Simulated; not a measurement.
**Ligand exchange: C2HF3 + SiH(CH3)2I → C2F3I + SiH2(CH3)2**

Species: C2HF3 (trifluoroethylene) `FC=C(F)F`, singlet; SiH(CH3)2I, singlet; C2F3I (trifluoroiodoethylene) `FC(F)=C(F)I`, singlet; SiH2(CH3)2 (dimethylsilane), singlet. The partners trade H for I: C–H and Si–I bonds give way to C–I and Si–H.

Shapes, held fixed at every level: PBE0-D4/def2-TZVP. Programs: an electronic-structure code. The zero-point and thermal change to 298 K, harmonic and unscaled (PBE0-D4/def2-TZVP), is -9.0 kJ/mol.

| level | kind | ΔH(298 K) (kJ/mol) | less CCSD(T)/def2-TZVPP |
| --- | --- | --- | --- |
| HF/def2-TZVPP | Hartree–Fock | +169.8 | +21.3 |
| PBE-D4/def2-TZVPP | GGA | +142.3 | -6.2 |
| r2SCAN-D4/def2-TZVPP | meta-GGA | +149.8 | +1.3 |
| BHLYP-D4/def2-TZVPP | global hybrid | +160.1 | +11.6 |
| r2SCAN0-D4/def2-TZVPP | global hybrid | +158.5 | +10.0 |
| MP2/def2-SVP | perturbation theory | +154.5 | +6.0 |
| CCSD(T)/def2-SVP | coupled cluster or CI | +149.1 | +0.6 |
| CCSD(T)/def2-TZVPP | coupled cluster or CI | +148.5 | 0.0 |

The highest level, CCSD(T)/def2-TZVPP, gives ΔH(298 K) = +148.5 kJ/mol; the levels span +142.3 to +169.8. The column of differences is taken from that level and isn't an error. No measured value is set beside it here. For atoms past krypton def2 sets carry core potentials with scalar relativity. Correlated rows may include outer-core shells of I, which these sets cover unevenly.

Cost: 28 timed runs behind this (inputs of 6 to 11 atoms) needed 1.1 s to 3.8 min of wall time each (median 3.4 s), on 2 to 4 threads of Arm Neoverse V2 (where recorded). Among them: PBE-D4/def2-TZVPP single point (4 runs), 1.1 to 2.8 s each; PBE0-D4/def2-TZVP vibrational analysis (4 runs), 42 s to 2.9 min each. Each time covers all that its run computed. Some hosts were shared, and the program was a development build.
